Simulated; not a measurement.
Reactions of CClFInN, SMILES `N#[C][In]([F])[Cl]`.

Gas-phase electronic energies from the program, PBE0-D4/def2-TZVP geometries. CCSD(T)/CBS is the MP2 limit (def2-TZVPP, def2-QZVPP) plus CCSD(T) − MP2 in def2-TZVPP, frozen cores. This one scheme is used for every species. Functionals use def2-TZVPP. def2 core potentials past Kr. For In, Nb, Sn outer-core shells are correlated without core-valence functions, which leaves a few kJ/mol of doubt a bond. Each species was taken in one conformer, which may not be the lowest.

```csv
reaction,CCSD(T)/def2-SVP (kJ/mol),HF/CBS(def2) (kJ/mol),ωB97X-V (kJ/mol),ωB97M-V (kJ/mol),CCSD(T)/CBS(def2) (kJ/mol)
`N#[C][In]([F])[Cl]` + HCl → `[F][In]([Cl])[Cl]` + `C#N`,-80,-90,-80,-80,-81
`N#[C][In]([F])[Cl]` + `N#[C][SnH3]` → `N#[C][SnH2][C]#N` + `[F][InH][Cl]`,9,4,0,-1,-3
`N#[C][In]([F])[Cl]` + `C=CS[SiH3]` → `C=[CH][In]([F])[Cl]` + `N#CS[SiH3]`,26,30,18,17,17
`N#[C][In]([F])[Cl]` + `[SiH3]P` → `[F][InH][Cl]` + `N#C[SiH2]P`,-13,-20,-27,-29,-25
`N#[C][In]([F])[Cl]` + `CC(O)[SiH3]` → `[CH3][In]([F])[C]#N` + `OC([SiH3])Cl`,132,133,111,108,109
`N#[C][In]([F])[Cl]` + aluminium trichloride → `[F][In]([Cl])[Cl]` + `N#[C][Al]([Cl])[Cl]`,15,10,15,16,15
`N#[C][In]([F])[Cl]` + H₂ → `C#N` + `[F][InH][Cl]`,-6,-18,-10,-10,-5
`N#[C][In]([F])[Cl]` + `[SiH3]N[SiH3]` → `[F][In]([Cl])[N]([SiH3])[SiH3]` + `C#N`,-6,19,3,3,-11
`N#[C][In]([F])[Cl]` + `[O]=[Nb]([OH])([F])[Cl]` → `N#[C][In]([F])[F]` + `[O]=[Nb]([OH])([Cl])[Cl]`,73,80,74,74,65
`N#[C][In]([F])[Cl]` + `CC(C)(C)OC=O` → `CC(C)(C)[O][In]([F])[Cl]` + `N#CC=O`,66,90,75,75,58
```

Largest T1 diagnostic: 0.022, for `[O]=[Nb]([OH])([F])[Cl]`.

Wall-clock times of runs on species here (2 to 17 atoms): PBE0-D4/def2-TZVPP single point (26 runs), 0.05 to 6 s each on 2 to 4 threads, plus one NVIDIA H100 GPU for 3 of the runs; PBE0-D4/def2-TZVP vibrational analysis (24 runs), 0.15 s to 4.8 min each on 2 to 4 threads, plus one NVIDIA H100 GPU for 3 of the runs. They ran on various AMD EPYC, Arm Neoverse and Intel Xeon processors (where recorded). Some hosts and some GPUs were shared, so the times are rough. The program was a development build.
